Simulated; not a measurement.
# Molecular dynamics of H₉NO₂Si₂

Input:

```yaml
crystal:
  periodic: [false, false, false]
  atoms:
    - { symbol: Si, position_ang: [-1.3031, -0.4029, -0.2927] }
    - { symbol: O, position_ang: [-0.8061, -1.939, 1.0029] }
    - { symbol: H, position_ang: [-1.342, -1.4976, -1.2405] }
    - { symbol: H, position_ang: [-2.1127, 0.1649, 0.7776] }
    - { symbol: "N", position_ang: [-1.3366, 0.9348, -1.3782] }
    - { symbol: H, position_ang: [0.2831, -1.2938, 0.8748] }
    - { symbol: O, position_ang: [0.6723, -0.2268, 0.291] }
    - { symbol: Si, position_ang: [2.0108, 0.6541, 0.3272] }
    - { symbol: H, position_ang: [-1.0715, -1.8662, 1.9192] }
    - { symbol: H, position_ang: [-1.3176, 1.8847, -1.0429] }
    - { symbol: H, position_ang: [-0.8752, 0.8817, -2.2701] }
    - { symbol: H, position_ang: [2.0056, 1.6006, -0.7903] }
    - { symbol: H, position_ang: [2.0565, 1.3832, 1.6004] }
    - { symbol: H, position_ang: [3.1367, -0.2777, 0.2215] }
magnetization:
  spin_polarized: true
basis:
  gaussian: { orbitals: STO-3G }
hamiltonian:
  xc: r2scan
  dispersion: d4
md:
  timestep: 0.5
  n_steps: 150
  ensemble: nve
  temperature: 600.0
  initial_velocities: maxwell_boltzmann
  seed: 46950
```

Launched with:

```bash
$ dft run input.yaml --threads 1 --pin off --max-ram 2048MiB --backend cpu --events-out ev --progress --plain --runs-dir out
```

It starts from a rough guess of a transition structure, not a stationary point.

Output, in part (warnings, step lines):

```
md step     0: t =     0.00 fs  T =   600.0 K  F+E_penalty+E_count = -21221.99189040 eV  E_kin = 0.930672 eV  conserved = -21221.06121841 eV  (26 SCF iters)
[... lines left out ...]
Error: SIGTERM received: run cancelled behind 878 evaluations of the mean field
```

The steps, from the saved trajectory:

```json
{"time (fs)": "0", "T (K)": "600", "potential energy less start (eV)": "0.000", "conserved less start (meV/atom)": "0.00"}
{"time (fs)": "1.5", "T (K)": "547", "potential energy less start (eV)": "0.084", "conserved less start (meV/atom)": "0.06"}
{"time (fs)": "3", "T (K)": "584", "potential energy less start (eV)": "0.025", "conserved less start (meV/atom)": "-0.01"}
{"time (fs)": "4.5", "T (K)": "619", "potential energy less start (eV)": "-0.027", "conserved less start (meV/atom)": "0.17"}
{"time (fs)": "6", "T (K)": "806", "potential energy less start (eV)": "-0.319", "conserved less start (meV/atom)": "0.03"}
{"time (fs)": "7.5", "T (K)": "982", "potential energy less start (eV)": "-0.596", "conserved less start (meV/atom)": "-0.18"}
{"time (fs)": "9", "T (K)": "956", "potential energy less start (eV)": "-0.550", "conserved less start (meV/atom)": "0.12"}
{"time (fs)": "10.5", "T (K)": "1050", "potential energy less start (eV)": "-0.697", "conserved less start (meV/atom)": "0.01"}
{"time (fs)": "12", "T (K)": "1149", "potential energy less start (eV)": "-0.856", "conserved less start (meV/atom)": "-0.30"}
{"time (fs)": "13.5", "T (K)": "921", "potential energy less start (eV)": "-0.497", "conserved less start (meV/atom)": "0.06"}
{"time (fs)": "15", "T (K)": "716", "potential energy less start (eV)": "-0.177", "conserved less start (meV/atom)": "0.20"}
{"time (fs)": "16.5", "T (K)": "696", "potential energy less start (eV)": "-0.150", "conserved less start (meV/atom)": "-0.10"}
{"time (fs)": "18", "T (K)": "599", "potential energy less start (eV)": "0.002", "conserved less start (meV/atom)": "0.02"}
{"time (fs)": "19.5", "T (K)": "592", "potential energy less start (eV)": "0.013", "conserved less start (meV/atom)": "0.07"}
{"time (fs)": "21", "T (K)": "706", "potential energy less start (eV)": "-0.165", "conserved less start (meV/atom)": "-0.11"}
{"time (fs)": "22.5", "T (K)": "726", "potential energy less start (eV)": "-0.192", "conserved less start (meV/atom)": "0.21"}
{"time (fs)": "24", "T (K)": "937", "potential energy less start (eV)": "-0.522", "conserved less start (meV/atom)": "0.09"}
{"time (fs)": "25.5", "T (K)": "1188", "potential energy less start (eV)": "-0.917", "conserved less start (meV/atom)": "-0.36"}
{"time (fs)": "27", "T (K)": "1054", "potential energy less start (eV)": "-0.704", "conserved less start (meV/atom)": "-0.02"}
{"time (fs)": "28.5", "T (K)": "896", "potential energy less start (eV)": "-0.457", "conserved less start (meV/atom)": "0.15"}
{"time (fs)": "30", "T (K)": "882", "potential energy less start (eV)": "-0.441", "conserved less start (meV/atom)": "-0.23"}
{"time (fs)": "31.5", "T (K)": "661", "potential energy less start (eV)": "-0.093", "conserved less start (meV/atom)": "0.11"}
{"time (fs)": "33", "T (K)": "542", "potential energy less start (eV)": "0.094", "conserved less start (meV/atom)": "0.29"}
{"time (fs)": "34.5", "T (K)": "690", "potential energy less start (eV)": "-0.141", "conserved less start (meV/atom)": "-0.13"}
{"time (fs)": "36", "T (K)": "741", "potential energy less start (eV)": "-0.217", "conserved less start (meV/atom)": "0.11"}
{"time (fs)": "37.5", "T (K)": "914", "potential energy less start (eV)": "-0.486", "conserved less start (meV/atom)": "0.04"}
{"time (fs)": "39", "T (K)": "1123", "potential energy less start (eV)": "-0.816", "conserved less start (meV/atom)": "-0.34"}
{"time (fs)": "40.5", "T (K)": "972", "potential energy less start (eV)": "-0.576", "conserved less start (meV/atom)": "0.11"}
{"time (fs)": "42", "T (K)": "892", "potential energy less start (eV)": "-0.449", "conserved less start (meV/atom)": "0.24"}
{"time (fs)": "43.5", "T (K)": "1001", "potential energy less start (eV)": "-0.626", "conserved less start (meV/atom)": "-0.30"}
{"time (fs)": "45", "T (K)": "820", "potential energy less start (eV)": "-0.342", "conserved less start (meV/atom)": "0.00"}
{"time (fs)": "46.5", "T (K)": "668", "potential energy less start (eV)": "-0.104", "conserved less start (meV/atom)": "0.13"}
{"time (fs)": "48", "T (K)": "674", "potential energy less start (eV)": "-0.117", "conserved less start (meV/atom)": "-0.18"}
{"time (fs)": "49.5", "T (K)": "515", "potential energy less start (eV)": "0.135", "conserved less start (meV/atom)": "0.22"}
{"time (fs)": "51", "T (K)": "540", "potential energy less start (eV)": "0.095", "conserved less start (meV/atom)": "0.22"}
{"time (fs)": "52.5", "T (K)": "741", "potential energy less start (eV)": "-0.222", "conserved less start (meV/atom)": "-0.25"}
{"time (fs)": "54", "T (K)": "683", "potential energy less start (eV)": "-0.128", "conserved less start (meV/atom)": "0.05"}
{"time (fs)": "55.5", "T (K)": "720", "potential energy less start (eV)": "-0.184", "conserved less start (meV/atom)": "0.19"}
```

The calculation hadn't finished when its time ran out. The conserved energy stayed within 0.43 meV per atom of its start (net change 0.19 meV per atom), so the integration is sound. The run was cut off by its time limit. A run of 0.056 ps of so small a system gives no equilibrium averages. Limits of this set-up: minimal basis.

The planned step would form Si1–O7, O2–H6 and break Si1–O2, H6–O7. These pairs go: Si1–O7 2.07 → 1.79 Å, O2–H6 1.27 → 1.04 Å, Si1–O2 2.07 → 2.24 Å, H6–O7 1.28 → 1.44 Å. In the last frame they stand as after the step (other bonds may differ from the relaxed reactants and products). It ends as H2O + H7NOSi2. Pairs count as bonded within 1.25 times the sum of covalent radii (0.12 Å more for H–H).

Last frame:

```xyz
14
Properties=species:S:1:pos:R:3
Si -1.093 -0.235 -0.132
O -0.876 -2.109 1.081
H -1.997 -1.135 -0.784
H -1.828 0.300 0.881
N -0.927 0.991 -1.353
H 0.082 -1.768 0.874
O 0.617 -0.735 0.024
Si 1.708 0.814 0.249
H -0.949 -1.837 1.991
H -0.615 1.940 -1.180
H -0.894 0.737 -2.299
H 1.640 1.712 -0.844
H 1.110 1.486 1.362
H 3.082 0.372 0.405
```

The run took 15 min on 1 thread of Arm Neoverse V2, on a shared host, peak memory 0.19 GiB.
